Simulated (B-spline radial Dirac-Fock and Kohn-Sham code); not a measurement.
**Bk⁶⁺: non-radiative channels of the K vacancy**

System: the Bk⁶⁺ ion in the configuration [Rn] 5f5.

Calculated with a radial B-spline solver, using independent-particle radiative and Coulomb Auger rates from relativistic LDA hole-state orbitals, with Dirac-Fock energies. Kinetic energies are configuration averages from the vacuum level; the two-hole energies are estimated from single-hole states. The rates lack the Breit term, which in heavy atoms raises K-L1L1 and K-L1L2.

```
transition  kinetic energy (eV)  width (meV)  share (%)
    K-L1L1              80568.0          241       10.6
    K-L1L2              81466.6          399       17.6
    K-L2L2              82250.4         22.6        1.0
    K-L1L3              86450.9          184        8.1
    K-L2L3              87277.1          394       17.4
    K-L3L3              92251.5          116        5.1
    K-L1M1              99492.9         99.8        4.4
    K-L1M2              99878.4         94.4        4.2
    K-L2M1             100375.0         66.3        2.9
    K-L1M3             101063.6         46.5        2.1
    K-L2M3             101951.5         84.3        3.7
    K-L1N1             104365.1         27.0        1.2
    K-L1N2             104547.9         25.6        1.1
    K-L3M1             105318.4         29.1        1.3
    K-L3M2             105709.9         70.7        3.1
    K-L3M3             106898.9         49.9        2.2
```

The listed channels hold 86 % of the non-radiative rate. Summed by principal shells, of 2.27 eV in all: KLL 59.8 %, KLM 26.1 %, KLN 7.0 %, KMM 2.7 %, KLO 1.8 %, KMN 1.4 %.
